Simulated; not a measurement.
Species: NbO, charge 0, quartet. NbO (SMILES [O]=[Nb], quartet).
B3LYP-D3(BJ)/def2-TZVP minimum from the program:
```
Nb
O 1 1.6880
```
Charge 0, spin multiplicity 4.

Total energies in def2-TZVPP, 11 correlated electrons, 5 frozen orbitals. UHF or UKS for unpaired electrons; spin-orbit terms are left out. Cores are frozen in correlated methods (noble-gas shells, and filled d and f shells in the p block). Past Kr the def2 sets carry scalar-relativistic core potentials. The UHF reference of NbO ([O]=[Nb], quartet) is spin-contaminated (<S^2> up to 0.10 over the pure value in the sets run).

```
method    program  energy (Eh)  minus CCSDT(Q) (mEh)
--------  -------  -----------  --------------------
HF        unnamed   -131.27132                372.36
MP2       unnamed   -131.63394                  9.75
CCSD      unnamed   -131.61824                 25.45
CCSD(T)   unnamed   -131.64193                  1.75
CCSDT(Q)  unnamed   -131.64369                  0.00
```

Rough core times of the program's runs on a shared machine: CCSD(T) under 20 s, CCSDT(Q) 5 min.
